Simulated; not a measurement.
Species: Cn0.625+. Configuration: [Rn] 5f14 6d(up 5, down 4.375) 7s2 (fractional occupations, a model configuration). All-electron calculation, scalar-relativistic Kohn-Sham, SCAN, spin-polarised, spherical densities, finite nucleus; meta-GGA in the generalised Kohn-Sham scheme; Fermi nuclear charge, rms radius 6.07 fm (estimated from 0.836 A^(1/3) + 0.57 fm). Program: a radial shooting solver on a logarithmic mesh with Libxc functionals.

Unscreened Slater integrals over Kohn-Sham orbitals (eV). They are taken over the spin-up orbitals.

| integral | value |
|---|---|
| F0(6d,6d) | 14.524 |
| F2(6d,6d) | 7.6702 |
| F4(6d,6d) | 5.1187 |
| F0(6d,7s) | 11.723 |
| G2(6d,7s) | 4.0523 |
| F0(6d,6p) | 16.794 |
| F2(6d,6p) | 8.1985 |
| G1(6d,6p) | 9.1662 |
| G3(6d,6p) | 5.7789 |
| F0(7s,7s) | 10.361 |
| F0(7s,6p) | 12.626 |
| G1(7s,6p) | 1.4046 |
| F0(6p,6p) | 20.945 |
| F2(6p,6p) | 11.523 |

Derived for the open shells (J is the average intra-shell exchange parameter used in DFT+U). 6d: Racah B = F2/49 - 5 F4/441 = 0.09850 eV, C = 35 F4/441 = 0.4062 eV, C/B = 4.12, F4/F2 = 0.667, J = (F2 + F4)/14 = 0.9135 eV.

Run time: the calculation behind this needed 0.32 s of wall time on one thread (processor not recorded).
